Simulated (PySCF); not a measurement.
Order these species by their calculated properties.

Each SMILES stands for a single optimised conformer of the isolated species, non-relativistic unless stated. Electronic properties by PySCF.

Dipoles, sizes and rotational constants follow the conformer. The torsions of the flexible species, by atom-mapped SMILES:
- `[CH3:1][CH2:2][O:3][SiH2:4][O:5][SiH2:6][F:7]`: C1–C2–O3–Si4 178°, C2–O3–Si4–O5 178°, O3–Si4–O5–Si6 41°, Si4–O5–Si6–F7 97°
- `[F:1][SiH2:2][O:3][CH2:4][O:5][CH2:6][SiH3:7]`: F1–Si2–O3–C4 -60°, Si2–O3–C4–O5 -170°, O3–C4–O5–C6 -67°, C4–O5–C6–Si7 178°
- `[CH3:1][CH2:2][O:3][Si@@H:4]([F:5])[O:6][SiH3:7]`: C1–C2–O3–Si4 -52°, C2–O3–Si4–F5 68°, O3–Si4–O6–Si7 -70°
- `[F:1][CH2:2][SiH2:3][O:4][CH2:5][O:6][SiH3:7]`: F1–C2–Si3–O4 -179°, C2–Si3–O4–C5 -176°, Si3–O4–C5–O6 151°, O4–C5–O6–Si7 1°
- `[CH3:1][O:2][SiH2:3][O:4][SiH2:5][CH2:6][F:7]`: C1–O2–Si3–O4 179°, O2–Si3–O4–Si5 45°, Si3–O4–Si5–C6 -164°, O4–Si5–C6–F7 -177°
- `[CH3:1][O:2][CH2:3][Si@@H:4]([F:5])[O:6][SiH3:7]`: C1–O2–C3–Si4 -174°, O2–C3–Si4–F5 -89°, C3–Si4–O6–Si7 -13°
- `[CH3:1]/[CH:2]=[C:3](/[CH3:4])[CH2:5][CH2:6][SiH2:7][NH:8][CH3:9]`: C2–C3–C5–C6 -89°, C3–C5–C6–Si7 175°, C5–C6–Si7–N8 67°, C6–Si7–N8–C9 178°

The conformers of `O[SiH2]O[SiH2]CCF` aren't listed.

(1) Rank by dipole moment, lowest first (CAM-B3LYP/def2-SVPD at GFN2-xTB geometries).
A. `CCO[SiH2]O[SiH2]F`
B. `F[SiH2]OCOC[SiH3]`
C. `CO[SiH2]O[SiH2]CF`
D. `CCO[Si@@H](F)O[SiH3]`
E. `FC[SiH2]OCO[SiH3]`

(2) Rank by smallest rotational constant, highest first (GFN2-xTB).
A. `C/C=C(/C)CC[SiH2]NC`
B. `FC[SiH2]O[SiH2]OC`
C. `COC[Si@@H](F)O[SiH3]`
D. `CCO[Si@@H](F)O[SiH3]`
E. `FC[SiH2]OCO[SiH3]`

(3) Give the two extremes of that set in cm⁻¹.

(4) Rank by electronic spatial extent ⟨r²⟩ about the centre of nuclear charge, highest first (CAM-B3LYP/def2-SVPD at GFN2-xTB geometries).
A. `FC[SiH2]OCO[SiH3]`
B. `C(F)[SiH2]O[SiH2]OC`
C. `CCO[SiH2]O[SiH2]F`
D. `COC[Si@@H](F)O[SiH3]`
E. `F[SiH2]OCOC[SiH3]`
F. `O([Si@@H](F)O[SiH3])CC`

(5) Give the two extremes of that set in Å².

(6) Rank by lowest triplet excitation (Tamm–Dancoff), highest first (TDA CAM-B3LYP/def2-SVPD at GFN2-xTB geometries).
A. `[SiH3]COCO[SiH2]F`
B. `C([SiH2]O[SiH2]OC)F`
C. `O[SiH2]O[SiH2]CCF`
D. `COC[Si@@H](F)O[SiH3]`
E. `CCO[SiH2]O[SiH2]F`

(7) Rank by static isotropic polarisability, highest first (CAM-B3LYP/def2-SVPD at GFN2-xTB geometries).
A. `CCO[Si@@H](F)O[SiH3]`
B. `FC[SiH2]OCO[SiH3]`
C. `C(OCO[SiH2]F)[SiH3]`
D. `O[SiH2]O[SiH2]CCF`

(8) Give the two extremes of that set as polarisability volumes in Å³.

(9) Rank by HOMO–LUMO gap, highest first (CAM-B3LYP/def2-SVPD at GFN2-xTB geometries).
A. `FC[SiH2]OCO[SiH3]`
B. `O[SiH2]O[SiH2]CCF`
C. `COC[Si@@H](F)O[SiH3]`
D. `CO[SiH2]O[SiH2]CF`

(10) Give the two extremes of that set in kcal/mol.

## Answers

(1) B (0.26 D), E (0.86 D), D (1.62 D), A (2.85 D), C (3.29 D).

(2) C (0.938 GHz), D (0.803 GHz), E (0.639 GHz), B (0.588 GHz), A (0.475 GHz).

(3) `C/C=C(/C)CC[SiH2]NC`: 0.0159 cm⁻¹; `COC[Si@@H](F)O[SiH3]`: 0.0313 cm⁻¹.

(4) E (1977 bohr²), B (1865 bohr²), C (1749 bohr²), A (1673 bohr²), F (1485 bohr²), D (1283 bohr²).

(5) `COC[Si@@H](F)O[SiH3]`: 359 Å²; `F[SiH2]OCOC[SiH3]`: 554 Å².

(6) A (7.63 eV), C (7.33 eV), E (7.13 eV), D (6.90 eV), B (6.70 eV).

(7) C (84.7 au), B (83.0 au), D (80.4 au), A (78.6 au).

(8) `CCO[Si@@H](F)O[SiH3]`: 11.65 Å³; `F[SiH2]OCOC[SiH3]`: 12.55 Å³.

(9) B (10.76 eV), D (10.57 eV), C (10.42 eV), A (10.14 eV).

(10) `FC[SiH2]OCO[SiH3]`: 234 kcal/mol; `O[SiH2]O[SiH2]CCF`: 248 kcal/mol.

Run times: 8 timed runs behind this (inputs of 16 to 26 atoms) needed 1.7 to 2 min of wall time each (median 1.8 min), on one thread of Arm Neoverse N1. The hosts were shared with other jobs.
